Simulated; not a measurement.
# Redistribution: C3H8AlF + C3H5Al → C3H9Al + C3H4AlF

Species: C3H8AlF `C[CH2][Al]([CH3])[F]`, singlet; C3H5Al `C#[C][AlH][CH3]`, singlet; C3H9Al `C[CH2][AlH][CH3]`, singlet; C3H4AlF `C#[C][Al]([CH3])[F]`, singlet. The partners trade F for H; both sit on Al, so the bond types are kept.

Shapes, held fixed at every level: PBE0-D4/def2-TZVP. Flexible molecules stand in one conformer, not always the lowest. Programs: an electronic-structure code. Electronic energies: no zero-point or thermal term.

(1) Estimate ΔE of this reaction.

Answers

(1) The highest level, CCSD(T)/CBS estimate, gives ΔE = +5.7 kJ/mol; the levels span +5.5 to +6.6. The column of differences is taken from that level and isn't an error. No measured value is set beside it here. The CBS estimate extrapolates MP2 from def2-TZVPP and def2-QZVPP and adds CCSD(T) − MP2 in the triple-zeta set, cores frozen.

| level | kind | ΔE (kJ/mol) | less CCSD(T)/CBS estimate |
| --- | --- | --- | --- |
| HF/def2-TZVPP | Hartree–Fock | +5.7 | 0.0 |
| SPW92/def2-TZVPP | LDA | +6.6 | +0.9 |
| wB97M-V/def2-TZVPP | range-separated hybrid | +6.3 | +0.6 |
| CCSD(T)/def2-SVP | coupled cluster or CI | +6.2 | +0.5 |
| CCSD/def2-SVP | coupled cluster or CI | +6.1 | +0.4 |
| CCSD/def2-TZVPP | coupled cluster or CI | +5.5 | -0.2 |
| CCSD(T)/CBS estimate | coupled cluster or CI | +5.7 | 0.0 |

Timing: 17 of the runs behind this (inputs of 9 to 13 atoms) took 1 s to 4.1 min of wall time each (median 7 s), on 2 to 4 threads of AMD EPYC 7R13 or Intel Xeon at 2.8 GHz (where recorded), plus one NVIDIA H100 GPU for one of the runs. Some hosts and some GPUs were shared with other jobs. The program was a development build.
